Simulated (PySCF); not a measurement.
One of the candidates below gave these computed data.

All candidates are C3H9NOSi2.

* 1H NMR: chemical shifts (computed TMS as zero) by class: 5.20 (2 H), 5.18 (2 H), 2.73 (3 H), 1.94 (1 H), -0.02 (1 H) ppm [GIAO PBE0/pcSseg-1]
* Triplet: lowest triplet excitation (Tamm–Dancoff): 4.96 eV [TDA PBE0/def2-SVPD]
* 13C NMR: chemical shifts (computed TMS as zero) by class: 101.5 (1 C), 89.9 (1 C), 27.8 (1 C) ppm [GIAO PBE0/pcSseg-1]
* Dipole: 0.85 D [PBE0/def2-SVPD]
* UV, first state: lowest singlet excitation: 5.54 eV (224 nm, f = 0.004) [TDDFT PBE0/def2-SVPD]
* UV, strongest line: among the 6 lowest singlet transitions: S5 at 6.37 eV (195 nm, f = 0.005) [TDDFT PBE0/def2-SVPD]
* Polarisability: 94.9 au [PBE0/def2-SVPD]
* NMR, other nuclei: isotropic shieldings of nuclei other than C and H, by class: 245 (1 N), 302 (1 O), 385 (1 Si), 407 (1 Si) ppm [GIAO PBE0/pcSseg-1]
* Rotational structure: rotational constants A, B, C: 6.436, 0.667, 0.618 GHz [GFN2-xTB]

Gas-phase values; electronic properties from PySCF, density fitting. Levels stand in brackets. Geometry: GFN2-xTB, one conformer, isolated molecule. NMR values are class means; diastereotopic atoms form classes of their own.

Problem. Which candidate is it?
A. `CCO[Si@@H]([SiH3])C#N`
B. `C#C[SiH2]O[SiH2]NC`
C. `NC(=O)C1[SiH2]C[SiH2]1`

Solution. B. It is `C#C[SiH2]O[SiH2]NC`. Numbering: `[CH:1]#[C:2][SiH2:3][O:4][SiH2:5][NH:6][CH3:7]`. Its formula, C3H9NOSi2, gives 2 degrees of unsaturation: 0 rings and 2 π bonds in the structure found. 3 carbons fall into 3 classes; from least to most shielded: terminal alkyne carbon [C1] (101.5 ppm), alkyne carbon [C2] (89.9 ppm), N-methyl carbon [C7] (27.8 ppm). Hydrogen classes from least to most shielded: 2 H on an oxygen-bound silicon, Si5 (5.20 ppm), 2 H on an oxygen-bound silicon, Si3 (5.18 ppm), 3 H on an N-methyl carbon, C7 (2.73 ppm), 1 H on a terminal alkyne carbon, C1 (1.94 ppm), 1 H on a silicon-bound nitrogen, N6 (-0.02 ppm). The other shieldings belong to: 245 ppm, silicon-bound nitrogen [N6]; 302 ppm, siloxane oxygen [O4]; 385 ppm, oxygen-bound silicon [Si5]; 407 ppm, oxygen-bound silicon [Si3]. S1 is mainly HOMO→LUMO (weight 0.91); the largest Löwdin shares of the orbital it empties are 0.57 on the silicon-bound nitrogen, 0.12 on the N-methyl carbon, 0.10 on an oxygen-bound silicon and 0.06 on a methyl hydrogen, of the orbital it fills 0.24 on an oxygen-bound silicon, 0.21 on the terminal alkyne carbon, 0.21 on the alkyne carbon and 0.06 on the siloxane oxygen. The optimised geometry has point group C1 and is an asymmetric top.

The others, at the same levels:
- `NC(=O)C1[SiH2]C[SiH2]1` fails: its computed 13C shifts are 179.9 (1 C), 27.0 (1 C), -7.1 (1 C) ppm, 1H shifts are 4.98 (2 H), 4.95 (2 H), 4.58 (1 H), 4.23 (1 H), 1.80 (1 H), 0.92 (1 H), 0.51 (1 H) ppm and rotational constant A is 2.759 GHz (against 6.436 GHz).
- `CCO[Si@@H]([SiH3])C#N` fails: its computed 13C shifts are 125.3 (1 C), 65.1 (1 C), 20.3 (1 C) ppm, 1H shifts are 5.40 (1 H), 4.12 (1 H), 3.84 (1 H), 3.51 (3 H), 1.39 (3 H) ppm and rotational constant A is 1.844 GHz (against 6.436 GHz).

Each candidate is one conformer, not necessarily the lowest. Dipoles, sizes and rotational constants follow the conformer. The torsions of the flexible species, by atom-mapped SMILES:
- `[CH:1]#[C:2][SiH2:3][O:4][SiH2:5][NH:6][CH3:7]`: C2–Si3–O4–Si5 -112°, Si3–O4–Si5–N6 -86°, O4–Si5–N6–C7 -178°
- `[NH2:1][C:2](=[O:3])[CH:4]1[SiH2:5][CH2:6][SiH2:7]1`: N1–C2–C4–Si5 -142°, H–N1–C2–O3 178°, H–N1–C2–O3 2°
- `[CH3:1][CH2:2][O:3][Si@@H:4]([SiH3:5])[C:6]#[N:7]`: C1–C2–O3–Si4 178°, C2–O3–Si4–Si5 -175°

Wall-clock times with 16 atoms in the input: PBE0/pcSseg-1 NMR shielding (3 runs), 26 to 65 s each; TDDFT PBE0/def2-SVPD, 69 s. They ran on one thread of Arm Neoverse V1 or Intel Xeon at 2.5 GHz. The times give a sense of scale, and aren't a controlled comparison. The hosts were shared, so the times are rough.
